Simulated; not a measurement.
Reactions of C7H16O (`CCCCCCCO`).

Calculated with an electronic-structure code (gas phase, PBE0-D4/def2-TZVP geometries, no zero-point term in ΔE). CCSD(T)/CBS adds triple-zeta CCSD(T) − MP2 to the extrapolated MP2 energy (def2 sets, frozen cores). This one scheme is used for every species. Functionals use def2-TZVPP. For Br outer-core shells are correlated without core-valence functions, which leaves a few kJ/mol of doubt a bond. Scalar relativity is left out up to krypton. Each species was taken in one conformer, which may not be the lowest.

```
                                     reaction  PBE0-D4 (kJ/mol)
     `CCCCCCCO` + `C=C` → `C=CCCCCCC` + CH₃OH                -3
         `CCCCCCCO` + HBr → `CCCCCCCBr` + H₂O               -39
      `CCCCCCCO` + `CCC` → `CCCCCCCCO` + `CC`                 0
`CCCCCCCO` + `CC(C)N` → `CCCCNC(C)C` + `CCCO`                25
      `CCCCCCCO` + `CCl` → `OCCCCl` + `CCCCC`               -10
       `CCCCCCCO` + CH₃SH → `CSCO` + `CCCCCC`                -9
       `CCCCCCCO` + CH₃OH → `COCCO` + `CCCCC`                16
      `CCCCCCCO` + `CCS` → `CCCSCC` + `CCCCO`                -5
      `CCCCCCCO` + `NBN` → `CCNBN` + `CCCCCO`                24
    `CCCCCCCO` + `CCCC` → `CCCCCCCCO` + `CCC`                 0
```

**Question.** Give the CCSD(T)/CBS values in the same order. (Best estimate.)

**Answer.** The calculation gave: 0, -46, 0, 30, -9, -5, 21, -2, 28, 0 kJ/mol.

Largest T1 diagnostic: 0.011, for `CSCO`.

Wall-clock times of runs on species here (2 to 27 atoms): PBE0-D4/def2-TZVPP single point (27 runs), 0.2 to 12 s each on 2 to 5 threads, plus one NVIDIA H100 GPU for 9 of the runs; PBE0-D4/def2-TZVP vibrational analysis (15 runs), 0.8 s to 3.7 min each on 2 to 4 threads. They ran on various AMD EPYC, Arm Neoverse and Intel Xeon processors (where recorded). Some hosts and some GPUs were shared, so the times are rough. The program was a development build.
